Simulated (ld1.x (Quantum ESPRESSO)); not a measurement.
Building the TM potential for polonium (Po) (LDA (PZ), scalar-relativistic).

polonium, norm-conserving Troullier–Martins (Kleinman–Bylander form), made with ld1.x (Quantum ESPRESSO) 7.5 (LDA (PZ), scalar-relativistic). Core [Xe] 4f14, reference 5d10 6s2 6p3.75 (charge +0.25). Waves: 6p (bound): rc 2.45 bohr; 5d (bound): rc 1.00 bohr; 6s (bound): rc 1.35 bohr. Local part: the s channel. Core correction: none.

- Cutoffs needed: 160 Ry and 260 Ry (the cutoffs (Ry, on a coarse ladder) from which the occupation-weighted sum of valence levels, in a spherical-Bessel basis at the reference potential, stays within 10 and 1 mRy of its value at 400 Ry)
- Ghost test: no extra level below or beside the all-electron valence levels (p, d, s, f tested) (spherical-Bessel basis up to 400 Ry, 20 bohr box)
- Largest excitation error: +30 meV (all-electron minus pseudo) for 5d10 6s2 6p0, out of 7 test configurations

The calculation behind this needed 4.7 s of wall time on one thread (processor not recorded).
